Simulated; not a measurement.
Results of a calculation; reference values are marked as such.
Species: the radon ion Rn11+. Configuration: [Xe] 4f14 5d7.

Level of theory: scalar-relativistic Kohn-Sham, LDA (Slater exchange, Perdew-Wang correlation), spin-polarised, spherical densities, finite nucleus; open shells are filled with parallel spins first (spin-orbit coupling, left out, can overturn this in heavy ions); Fermi nuclear charge, rms radius 5.6915 fm (a radial shooting solver on a logarithmic mesh with Libxc functionals).

Energy parts (eV):
total: -639480.21
kinetic: 732659.07
electron-nucleus: -1590730.81
Hartree: 229498.43
exchange-correlation: -10906.89

Orbitals (lengths in bohr, moments of r in powers of bohr; r(90%) holds 90 % of the orbital's charge):
orbital  occ.  eigenvalue (eV)       <r^4>      <r^2>  r(90%)
1s up       1        -98659.91   2.790e-07  0.0003157  0.0277
1s down     1        -98659.90   2.790e-07  0.0003157  0.0277
2s up       1        -18118.33  0.00003943   0.004758  0.0986
2s down     1        -18117.83  0.00003943   0.004758  0.0986
2p up       3        -15404.91  0.00003378   0.004120  0.0948
2p down     3        -15404.48  0.00003378   0.004120  0.0948
3s up       1        -4579.239    0.001403    0.03052   0.240
3s down     1        -4578.962    0.001403    0.03052   0.240
3p up       3        -3811.590    0.001600    0.03198   0.248
3p down     3        -3811.299    0.001600    0.03198   0.248
3d up       5        -3073.205    0.001228    0.02651   0.233
3d down     5        -3072.805    0.001228    0.02651   0.233
4s up       1        -1226.661     0.02958     0.1435   0.511
4s down     1        -1226.148     0.02956     0.1435   0.511
4p up       3        -974.9028     0.04006     0.1653   0.552
4p down     3        -974.3850     0.04000     0.1652   0.552
4d up       5        -697.7502     0.05191     0.1827   0.591
4d down     5        -697.1480     0.05175     0.1825   0.591
4f up       7        -395.4091     0.06945     0.1940   0.635
4f down     7        -394.7245     0.06879     0.1933   0.634
5s up       1        -375.1909      0.5729     0.6399    1.07
5s down     1        -372.7312      0.5696     0.6378    1.07
5p up       3        -299.0401      0.9045     0.7995    1.20
5p down     3        -296.2824      0.9027     0.7980    1.20
5d up       5        -212.1342       1.740      1.093    1.42
5d down     2        -209.2657       1.756      1.097    1.42

The highest occupied level is 5d down at -209.27 eV. Summed over all electrons, <r^2> = 20.10 bohr^2, which gives a Langevin (diamagnetic) susceptibility term of -15.9 x 10^-6 cm^3/mol. For comparison, the ionisation energy in NIST's Atomic Spectra Database is 218 eV (theoretical). In exact Kohn-Sham theory the highest level is minus the ionisation energy, but local and semilocal functionals leave it too shallow, through self-interaction and a potential that decays too fast; potentials with the right tail come closer. The spin density at the nucleus is -30.35 e/bohr^3 (1s -1.35, 2s -5.38, 3s -0.42, 4s 3.07, 5s -26.27).

The calculation behind this took 0.2 s on one thread (processor not recorded).
